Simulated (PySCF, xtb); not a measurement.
Ga2(mu-F)2(Cl)4 (Cl₄F₂Ga₂), SMILES [F][Ga]([Cl])[Cl].[F][Ga]([Cl])[Cl] (of the two monomers; the molecule is their bridged dimer), neutral, multiplicity 1.

GFN2-xTB run with xtb 6.7.1 at its own geometry gives an orbital gap of 4.87 eV and a dipole moment of 0.02 D.

The structure is a stationary point at TPSSh-D3(BJ)/def2-SVP. The isomer is the one that the SMILES or the coordinates give; other isomers of the formula were not compared.

### Question
What does PBE0/def2-SVP in PySCF give? (The exact figures need the calculation; the answer reports its results.)

### Answer
gap 7.48 eV (levels -9.57 and -2.08 eV), dipole 0.00 D.
